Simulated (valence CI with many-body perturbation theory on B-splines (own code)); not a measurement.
# Rn²⁰⁺: magnetic and hyperfine properties of the levels

Computed by relativistic CI+MBPT: six valence electrons over a frozen Dirac-Fock core [Kr] 4d10 4f14, radial functions for each j: 9 s, 9 p, 8 d, 6 f, 3 g, 1 h, with the one-electron correlation potential Σ1, the two-electron term Σ2, the three-electron term Σ3, Breit, model QED; selected CI, second order for the rest, scaled by the run's own slope (own B-spline code, finite nucleus).

No measured levels were compared; by estimate levels hold to about 250 cm⁻¹ or 0.2 % of their energy and the worst to 1 %, as in measured heavy ions of charge 2 to 7; those with d or f electrons hold less well. The list stops below the first excitations out of the core.

A/g_I is the dipole constant over the nuclear g factor μ/I (μ in nuclear magnetons, uniformly magnetised nucleus), B/Q the quadrupole constant per barn. Both hold the static response of the core; the bare values leave it out. Large factors of s and p1/2 electrons are usually good to 5 to 10 %; those of open d and f shells near neutrality can be off by tens of per cent, and small factors of p3/2, d and f electrons come from cancelling terms and can be off by a factor of two or in sign, in half-filled shells by more. B is blank for J = 1/2, where it vanishes, and for nearly pure S terms. Energies count from the lowest level. Levels with J = 0 are left out.

Levels are named by their leading jj configuration (3d3/2^4 stands for four electrons in 3d with j = 3/2), which in mixed levels can hold well under half, so a name can repeat and another be missing.

```json
{"Level": "(5s^2 5p1/2^2 5p3/2^2) J=2", "E (cm⁻¹)": "0", "g": "1.350", "A/g_I (MHz)": "18600", "A/g_I bare": "16800", "B/Q (MHz/b)": "6280", "B/Q bare": "5940"}
{"Level": "(5s^2 5p1/2 5p3/2^3) J=1", "E (cm⁻¹)": "320260", "g": "1.500", "A/g_I (MHz)": "-33500", "A/g_I bare": "-33300", "B/Q (MHz/b)": "-20500", "B/Q bare": "-19300"}
{"Level": "(5s^2 5p1/2 5p3/2^3) J=2", "E (cm⁻¹)": "339300", "g": "1.147", "A/g_I (MHz)": "71600", "A/g_I bare": "67900", "B/Q (MHz/b)": "-47400", "B/Q bare": "-44600"}
{"Level": "(5s^2 5p1/2^2 5p3/2 5d3/2) J=2", "E (cm⁻¹)": "665900", "g": "1.070", "A/g_I (MHz)": "17500", "A/g_I bare": "16200", "B/Q (MHz/b)": "-581", "B/Q bare": "-578"}
{"Level": "(5s^2 5p1/2^2 5p3/2 5d3/2) J=1", "E (cm⁻¹)": "674320", "g": "1.162", "A/g_I (MHz)": "2890", "A/g_I bare": "2060", "B/Q (MHz/b)": "-15300", "B/Q bare": "-14100"}
{"Level": "(5s^2 5p1/2^2 5p3/2 5d3/2) J=3", "E (cm⁻¹)": "680900", "g": "1.142", "A/g_I (MHz)": "12800", "A/g_I bare": "11600", "B/Q (MHz/b)": "35400", "B/Q bare": "32900"}
```

Timing: the calculation behind this took 8 min on one thread of Intel Xeon at 2.3 GHz. The host was shared with other jobs.
